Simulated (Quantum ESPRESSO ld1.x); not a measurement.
Species: Th XVI. Configuration: [Xe] 4f14 5d7 (the NIST ground configuration).

All-electron calculation, Dirac Kohn-Sham, PBE, spin-unpolarised, spherical densities, point nucleus; open shells fill j = l - 1/2 first. Program: ld1.x of Quantum ESPRESSO 7.5.

Energy parts (eV):
part                    energy
total                  -720254
kinetic                 873995
electron-nucleus      -1831571
Hartree                 249568
exchange-correlation    -12246

Orbitals (lengths in bohr, moments of r in powers of bohr; <r^-3> diverges for s and p1/2):
orbital,occ.,eigenvalue (eV),<r^-3>
1s1/2,2,-110083.858,-
2s1/2,2,-20605.340,-
2p1/2,2,-19860.011,-
2p3/2,4,-16424.690,32620
3s1/2,2,-5358.100,-
3p1/2,2,-5020.756,-
3p3/2,4,-4233.513,8019
3d3/2,4,-3697.260,1424
3d5/2,6,-3535.758,1109
4s1/2,2,-1538.999,-
4p1/2,2,-1388.185,-
4p3/2,4,-1184.686,2094
4d3/2,4,-943.789,347.1
4d5/2,6,-906.071,263.6
4f5/2,6,-590.079,64.18
4f7/2,8,-580.403,60.25
5s1/2,2,-529.277,-
5p1/2,2,-470.683,-
5p3/2,4,-420.873,518.0
5d3/2,4,-332.577,75.34
5d5/2,3,-324.457,57.39

The highest occupied level is 5d5/2 at -324.46 eV. Summed over all electrons, <r^2> = 16.11 bohr^2, which gives a Langevin (diamagnetic) susceptibility term of -12.8 x 10^-6 cm^3/mol.

The run behind this needed 1.4 s (wall time) on one thread (processor not recorded).
